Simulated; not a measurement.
Reactions of `[CH3][Al]([SiH3])[Br]`.

Computed with an electronic-structure code on PBE0-D4/def2-TZVP structures; ΔE is electronic, products minus reactants. CCSD(T)/CBS adds triple-zeta CCSD(T) − MP2 to the extrapolated MP2 energy (def2 sets, frozen cores). This one scheme is used for every species. Double bonds are as drawn, so ΔE can hold a change between cis and trans. Elements past krypton have def2 core potentials. For Br, Ge, Sb, Se outer-core shells are correlated without core-valence functions, which leaves a few kJ/mol of doubt a bond. Scalar relativity is left out up to krypton. Each species was taken in one conformer, which may not be the lowest.

| reaction | HF/CBS(def2) (kcal/mol) | CCSD(T)/CBS(def2) (kcal/mol) |
| --- | --- | --- |
| `[CH3][Al]([SiH3])[Br]` + `OBCl` → `[SiH3]OBCl` + `[CH3][AlH][Br]` | -24.5 | -18.0 |
| `[CH3][Al]([SiH3])[Br]` + `O[Si](Cl)(Br)Br` → `[CH3][Al]([Br])[Br]` + `O[Si]([SiH3])(Cl)Br` | -20.4 | -18.1 |
| `[CH3][Al]([SiH3])[Br]` + `[SiH3][SbH2]` → `[SiH3][AlH][Br]` + `[CH3][SbH][SiH3]` | 7.7 | 7.2 |
| `[CH3][Al]([SiH3])[Br]` + `OC/C=C/Br` → `[CH3][Al]([SiH3])[CH2]O` + `Br/C=C\Br` | 62.1 | 55.5 |
| `[CH3][Al]([SiH3])[Br]` + `CN[SiH](C)F` → `C[NH][Al]([CH3])[SiH3]` + `C[SiH](F)Br` | 13.6 | 10.4 |
| `[CH3][Al]([SiH3])[Br]` + `C=CCC(C)C` → `C[CH](C)[Al]([CH3])[Br]` + `C=CC[SiH3]` | -1.3 | -1.1 |
| `[CH3][Al]([SiH3])[Br]` + `[NH2][GeH2][Cl]` → `C[NH][GeH2][Cl]` + `[SiH3][AlH][Br]` | 18.5 | 21.0 |
| `[CH3][Al]([SiH3])[Br]` + `[OH][Al]([F])[F]` → `[CH3][Al]([OH])[SiH3]` + `[F][Al]([F])[Br]` | 3.2 | 2.8 |
| `[CH3][Al]([SiH3])[Br]` + `NC(Cl)=[Se]` → `[SiH3]NC(Cl)=[Se]` + `[CH3][AlH][Br]` | -10.9 | -9.4 |
| `[CH3][Al]([SiH3])[Br]` + `OCS` → `OCS[SiH3]` + `[CH3][AlH][Br]` | -13.2 | -12.4 |

Largest T1 diagnostic: 0.016, for `NC(Cl)=[Se]`.

Wall-clock times of runs on species here (4 to 18 atoms): PBE0-D4/def2-TZVP relaxation (28 runs), 8.5 s to 2.1 min each on 2 to 4 threads, plus one NVIDIA H100 GPU for 2 of the runs; PBE0-D4/def2-TZVP vibrational analysis (24 runs), 28 s to 4.7 min each on 2 to 4 threads, plus one NVIDIA H100 GPU for one of the runs. They ran on various AMD EPYC, Arm Neoverse and Intel Xeon processors (where recorded). Some hosts and some GPUs were shared, so the times are rough. The program was a development build.
